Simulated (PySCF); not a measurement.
Compound: WCp(CF3)(CO)3, C9H5F3O3W (singlet state).
Structure used (PBE0-D3(BJ)/def2-SVP), in Å, numbered top down from 1:
```
atom  x, y, z in Å
W1    -0.316    0.048   -0.381
C2    -1.213   -0.915    1.537
C3    -1.211    0.506    1.717
C4     0.145    0.939    1.761
C5     0.972   -0.206    1.611
C6     0.141   -1.350    1.472
H7    -2.092   -1.556    1.496
H8    -2.088    1.140    1.837
H9     0.492    1.962    1.897
H10    2.060   -0.205    1.585
H11    0.486   -2.376    1.348
C12    1.783    0.167   -1.218
F13    1.899    0.332   -2.546
F14    2.495   -0.950   -0.926
F15    2.480    1.187   -0.660
C16   -0.258    1.806   -1.348
O17   -0.241    2.841   -1.840
C18   -2.118    0.137   -1.254
O19   -3.157    0.180   -1.741
C20   -0.236   -1.401   -1.765
O21   -0.209   -2.269   -2.513
```

Definitions: NICS(0) = −σiso at the ring centroid; NICS(1) = −σiso and NICS(1)zz = −σzz at ±1 Å along the ring normal z. Level: GIAO KT2/pcSseg-1 (def2-TZVP on W) (PySCF, non-relativistic apart from core potentials, gas phase) on the PBE0-D3(BJ)/def2-SVP geometry, one conformer. Atoms past krypton carry core potentials. Spin–orbit coupling is left out although an atom past zinc is present.

Ring bond lengths (Å): C2–C3 1.432, C3–C4 1.424, C4–C5 1.421, C5–C6 1.421, C6–C2 1.424.

Question: What do the NICS probes read (ppm)?

Answer: 
| ring | type | NICS(0) | NICS(1), two faces | NICS(1)zz, two faces | rms pucker (Å) | centre to ring atoms, mean (Å) |
| --- | --- | --- | --- | --- | --- | --- |
| C2–C3–C4–C5–C6 | 5-membered carbocycle | -23.7 | -11.7 / -42.7 | -29.9 / -40.2 | 0.00 | 1.21 |

Question: What do they say, and how far can they be read as aromaticity?

Answer: 
- C2–C3–C4–C5–C6: mean NICS(1)zz -35.0 ppm, shielded. C2, C3, C4, C5, C6 have four or more neighbours; no verdict on aromaticity is drawn. W1, outside the ring, lies only 1.02 Å from a NICS(1) probe, which then mostly feels that atom. The two faces differ by 10.3 ppm, so no symmetry operation interchanges them.

Question: List the ring angles.

Answer: 
- C2–C3–C4–C5–C6: C2 107.9°, C3 107.9°, C4 107.8°, C5 108.6°, C6 107.8°; sum 540.0° against 540° for a flat convex ring.

Question: What are the shieldings of the ring atoms and their hydrogens in the same run (means over atoms taken as equivalent)?

Answer: 
```tsv
atoms	environment	σ isotropic (ppm)
C2 (×5)	carbon bonded to 2 C, W and H	93.7
H7 (×5)	hydrogen on carbon	25.87
```

Question: How do the values depend on the level or the medium?

Answer: 
```json
{"level": "KT2/pcSseg-1 (def2-TZVP on W), gas", "NICS(0), C2–C3–C4–C5–C6": "-23.7", "mean NICS(1)zz, C2–C3–C4–C5–C6": "-35.0"}
{"level": "PBE0/pcSseg-1 (def2-TZVP on W), gas", "NICS(0), C2–C3–C4–C5–C6": "-23.7", "mean NICS(1)zz, C2–C3–C4–C5–C6": "-35.5"}
```

The geometry is the same throughout.

Wall times with 21 atoms in the input: PBE0/pcSseg-1 W:def2-TZVP NMR shielding, 2.3 min; KT2/pcSseg-1 W:def2-TZVP NMR shielding, 2.3 min. They ran on 2 threads of Intel Xeon Platinum 8259CL. Each time covers all that its run computed. The hosts were shared, so the times are rough.
